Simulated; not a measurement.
Reactions of C3H9BO, SMILES `CB(C)CO`.

Program: an electronic-structure code. Geometries: PBE0-D4/def2-TZVP. ΔE: electronic, gas phase. CCSD(T)/CBS adds triple-zeta CCSD(T) − MP2 to the extrapolated MP2 energy (def2 sets, frozen cores). This one scheme is used for every species. One conformer a species, not always the lowest.

(1) Order these by ΔE at CCSD(T)/CBS, lowest first. (Estimate.)
A. `CB(C)CO` + `C=C=N` → `C=C=NB(C)C` + CH₃OH
B. `CB(C)CO` + H₂O → `CB(C)O` + CH₃OH
C. `CB(C)CO` + H₂ → `CBC` + CH₃OH
D. `CB(C)CO` + `O[SiH]([SiH3])Cl` → `CO[SiH]([SiH3])Cl` + `CBCO`

Largest T1 diagnostic: 0.015, for `C=C=N`.

Answers

(1) B (-32.5 kcal/mol), A (-27.1 kcal/mol), C (-3.4 kcal/mol), D (+24.6 kcal/mol).

Wall-clock times of runs on species here: PBE0-D4/def2-TZVP vibrational analysis (9 runs), 0.15 s to 3.3 min each. They ran on 2 to 4 threads of Arm Neoverse V2 (where recorded). Some shared hosts; development build.
